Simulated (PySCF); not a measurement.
BrPb (SMILES [Br][Pb]), doublet, at a GFN2-xTB geometry (such geometries of metal compounds can be far from the true shape) (the spin is typed, not shown lowest) (core potentials on Pb); HF/def2-SVP, IEF-PCM(dichloromethane) run with PySCF.

The PySCF input:
```python
from pyscf import gto, scf, solvent

mol = gto.Mole()
mol.atom = '''
    Pb   -0.000000   -0.000000   -0.785897
    Br    0.000000    0.000000    1.841245
'''
mol.basis = 'def2-svp'
mol.ecp = {'Pb': 'def2-svp'}
mol.charge = 0
mol.spin = 1
mol.verbose = 4
mol.build()

mf = scf.UHF(mol)
mf = mf.PCM()
mf.with_solvent.method = 'IEF-PCM'
mf.with_solvent.eps = 8.93
mf.with_solvent.lebedev_order = 41
mf.kernel()
mf.analyze()
```

Output, abridged:

```
PySCF version 2.14.0

[INPUT] verbose = 4
[INPUT] num. atoms = 2
[INPUT] num. electrons = 57
[INPUT] charge = 0
[INPUT] spin (= nelec alpha-beta = 2S) = 1
[INPUT] symmetry False subgroup None
[INPUT] Mole.unit = angstrom
[INPUT] Symbol           X                Y                Z      unit          X                Y                Z       unit  Magmom
[...]
nuclear repulsion = 155.098754619431
number of shells = 22
number of NR pGTOs = 135
number of NR cGTOs = 58
basis = def2-svp
ecp = {'Pb': 'def2-svp'}

******** <class 'pyscf.solvent._attach_solvent.PCMUHF'> ********
method = PCMUHF
initial guess = minao
damping factor = 0
level_shift factor = 0
DIIS = <class 'pyscf.scf.diis.CDIIS'>
diis_start_cycle = 1
diis_space = 8
diis_damp = 0
SCF conv_tol = 1e-09
SCF conv_tol_grad = None
SCF max_cycles = 50
direct_scf = True
direct_scf_tol = 1e-13
number electrons alpha = 29  beta = 28
******** <class 'pyscf.solvent.pcm.PCM'> (In testing) ********

WARN: PCM is an experimental feature. It is still in testing.
Features and APIs may be changed in the future.

lebedev_order = 41 (590 grids per sphere)
eps = 8.93
frozen = False
Set gradient conv threshold to 3.16228e-05
PCM E_diel = -0.202883835711665
Solvent Energy = -0.202883835711665
init E= -2738.69698566108

PCM E_diel = -0.00291987652073205
Solvent Energy = -0.00291987652073205
cycle= 1 E= -2763.66613000443  delta_E=  -25  |g|= 0.807  |ddm|= 9.04
PCM E_diel = -0.0172156168395635
Solvent Energy = -0.0172156168395635
cycle= 2 E= -2763.97602492487  delta_E= -0.31  |g|= 0.276  |ddm|= 2.18
PCM E_diel = -0.0133971739143842
Solvent Energy = -0.0133971739143842
cycle= 3 E= -2764.00327576876  delta_E= -0.0273  |g|= 0.0354  |ddm|= 0.406
PCM E_diel = -0.0146311886869749
Solvent Energy = -0.0146311886869749
cycle= 4 E= -2764.00406911981  delta_E= -0.000793  |g|= 0.0142  |ddm|= 0.0546
PCM E_diel = -0.0148017961585336
Solvent Energy = -0.0148017961585336
cycle= 5 E= -2764.00417620445  delta_E= -0.000107  |g|= 0.00378  |ddm|= 0.0214
PCM E_diel = -0.0150139437063445
Solvent Energy = -0.0150139437063445
cycle= 6 E= -2764.00420831893  delta_E= -3.21e-05  |g|= 0.00081  |ddm|= 0.0171
PCM E_diel = -0.0150295993148712
Solvent Energy = -0.0150295993148712
cycle= 7 E= -2764.00420979026  delta_E= -1.47e-06  |g|= 0.00032  |ddm|= 0.00276
PCM E_diel = -0.0150268686542207
Solvent Energy = -0.0150268686542207
cycle= 8 E= -2764.0042100631  delta_E= -2.73e-07  |g|= 0.000126  |ddm|= 0.00123
PCM E_diel = -0.0150231218988446
Solvent Energy = -0.0150231218988446
cycle= 9 E= -2764.0042101207  delta_E= -5.76e-08  |g|= 5.34e-05  |ddm|= 0.000641
PCM E_diel = -0.0150220026501271
Solvent Energy = -0.0150220026501271
cycle= 10 E= -2764.00421013253  delta_E= -1.18e-08  |g|= 2.17e-05  |ddm|= 0.000318
PCM E_diel = -0.0150221466690173
Solvent Energy = -0.0150221466690173
cycle= 11 E= -2764.00421013456  delta_E= -2.03e-09  |g|= 5.91e-06  |ddm|= 0.000161
PCM E_diel = -0.0150223007917942
Solvent Energy = -0.0150223007917942
cycle= 12 E= -2764.00421013469  delta_E= -1.34e-10  |g|= 1.87e-06  |ddm|= 4.12e-05
PCM E_diel = -0.0150223122191598
Solvent Energy = -0.0150223122191598
Extra cycle  E= -2764.0042101347  delta_E= -5.46e-12  |g|= 1.1e-06  |ddm|= 4.96e-06
converged SCF energy = -2764.0042101347  <S^2> = 0.7582915  2S+1 = 2.0082744
**** SCF Summaries ****
Total Energy =                       -2764.004210134696223
Nuclear Repulsion Energy =             155.098754619430565
One-electron Energy =                -4229.898074104717125
Two-electron Energy =                 1310.810131662809454
Two-electron Coulomb Energy =         1415.559310310735555
DFT Exchange-Correlation Energy =     -104.749178647926101
**** MO energy ****
                             alpha | beta                alpha | beta
[...]
spin_pop of  0 Pb 5s       -0.00006
spin_pop of  0 Pb 6s        0.00289
spin_pop of  0 Pb 7s       -0.00200
spin_pop of  0 Pb 8s        0.00235
spin_pop of  0 Pb 5px       0.00015
spin_pop of  0 Pb 5py       0.00047
spin_pop of  0 Pb 5pz      -0.00010
spin_pop of  0 Pb 6px       0.01148
spin_pop of  0 Pb 6py       0.03814
spin_pop of  0 Pb 6pz       0.00062
spin_pop of  0 Pb 7px       0.00973
spin_pop of  0 Pb 7py       0.03109
spin_pop of  0 Pb 7pz       0.00107
spin_pop of  0 Pb 8px       0.21055
spin_pop of  0 Pb 8py       0.68325
spin_pop of  0 Pb 8pz       0.00353
spin_pop of  0 Pb 5dxy     -0.00375
spin_pop of  0 Pb 5dyz     -0.00314
spin_pop of  0 Pb 5dz^2    -0.01022
spin_pop of  0 Pb 5dxz     -0.00981
spin_pop of  0 Pb 5dx2-y2   -0.00724
spin_pop of  0 Pb 6dxy      0.00198
spin_pop of  0 Pb 6dyz      0.00307
spin_pop of  0 Pb 6dz^2     0.01056
spin_pop of  0 Pb 6dxz      0.01071
spin_pop of  0 Pb 6dx2-y2    0.00747
spin_pop of  1 Br 1s        0.00000
spin_pop of  1 Br 2s        0.00000
spin_pop of  1 Br 3s       -0.00001
spin_pop of  1 Br 4s       -0.00016
spin_pop of  1 Br 5s        0.00120
spin_pop of  1 Br 2px       0.00000
spin_pop of  1 Br 2py       0.00000
spin_pop of  1 Br 2pz      -0.00000
spin_pop of  1 Br 3px       0.00000
spin_pop of  1 Br 3py       0.00000
spin_pop of  1 Br 3pz      -0.00000
spin_pop of  1 Br 4px       0.00014
spin_pop of  1 Br 4py       0.00656
spin_pop of  1 Br 4pz      -0.01061
spin_pop of  1 Br 5px       0.00093
spin_pop of  1 Br 5py       0.00266
spin_pop of  1 Br 5pz       0.00093
spin_pop of  1 Br 3dxy      0.00000
spin_pop of  1 Br 3dyz      0.00000
spin_pop of  1 Br 3dz^2    -0.00000
spin_pop of  1 Br 3dxz     -0.00000
spin_pop of  1 Br 3dx2-y2    0.00000
spin_pop of  1 Br 4dxy      0.00001
spin_pop of  1 Br 4dyz      0.00336
spin_pop of  1 Br 4dz^2     0.00082
spin_pop of  1 Br 4dxz      0.00109
spin_pop of  1 Br 4dx2-y2    0.00001
spin_pop of  1 Br 5dxy      0.00000
spin_pop of  1 Br 5dyz      0.00017
spin_pop of  1 Br 5dz^2     0.00005
spin_pop of  1 Br 5dxz      0.00006
spin_pop of  1 Br 5dx2-y2    0.00000
In total            29.00000 | 28.00000
Dipole moment(X, Y, Z, Debye): -0.00000,  0.00000, -5.80792
```
